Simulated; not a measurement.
Reactions of C3H7FGe, SMILES `C=[CH][GeH2][CH2]F`.

Gas-phase electronic energies from the program, PBE0-D4/def2-TZVP geometries. CCSD(T)/CBS adds triple-zeta CCSD(T) − MP2 to the extrapolated MP2 energy (def2 sets, frozen cores). This one scheme is used for every species. DFT in def2-TZVPP. For Br, Ge outer-core shells are correlated without core-valence functions, which leaves a few kJ/mol of doubt a bond. Scalar relativity is left out up to krypton. Each species was taken in one conformer, which may not be the lowest.

```
                                                                      reaction  MP2/CBS(def2) (kJ/mol)  ωB97X-V (kJ/mol)  r2SCAN-D4 (kJ/mol)  CCSD(T)/CBS(def2) (kJ/mol)
                                     `C=[CH][GeH2][CH2]F` → `C=CCF` + `[GeH2]`                     169               151                 157                         152
                               `C=[CH][GeH2][CH2]F` → `C=[CH][GeH3]` + `[CH]F`                     400               375                 391                         372
                                    `C=[CH][GeH2][CH2]F` → `C=[C](C)[GeH2][F]`                    -163              -151                -154                        -153
`C=[CH][GeH2][CH2]F` + `C=C[SiH](O)Cl` → `C=[CH][GeH2][CH]=C` + `O[SiH](Cl)CF`                      10                11                  12                          10
                                 `C=[CH][GeH2][CH2]F` → `C[C]1(F)[CH2][GeH2]1`                      20                30                  21                          31
                     `C=[CH][GeH2][CH2]F` + SiH₄ → `C=[CH][GeH2][SiH3]` + `CF`                     -44               -41                 -47                         -45
                                  `C=[CH][GeH2][CH2]F` → `C=[C](F)[GeH2][CH3]`                     -41               -41                 -47                         -38
                       `C=[CH][GeH2][CH2]F` + HBr → `F[CH2][GeH2][Br]` + `C=C`                     -97               -98                -100                         -95
                                `C=[CH][GeH2][CH2]F` → `F[C@H]1C[C@@H]1[GeH3]`                      11                 3                   8                          22
                             `C=[CH][GeH2][CH2]F` + H₂ → `C=[CH][GeH3]` + `CF`                     -43               -49                 -45                         -47
```

Largest T1 diagnostic: 0.018, for `[CH]F`.

Wall-clock times of runs on species here (2 to 13 atoms): PBE0-D4/def2-TZVPP single point (19 runs), 0.05 to 4 s each on 2 to 4 threads; r2SCAN-D4/def2-TZVPP single point (19 runs), 0.2 to 6.5 s each on 2 to 4 threads; wB97X-V/def2-TZVPP single point (19 runs), 0.15 to 15 s each on 2 to 4 threads; PBE0-D4/def2-TZVP vibrational analysis (12 runs), 0.15 s to 3.9 min each on 2 to 4 threads; PBE0-D4/def2-TZVP relaxation (19 runs), 0.15 s to 1.7 min each on 2 to 4 threads; CCSD(T)/def2-TZVPP single point (19 runs), 0.1 s to 6.8 min each on 2 to 4 threads, plus one NVIDIA H100 GPU for one of the runs. They ran on various AMD EPYC, Arm Neoverse and Intel Xeon processors (where recorded). Some hosts and some GPUs were shared with other jobs. The program was a development build.
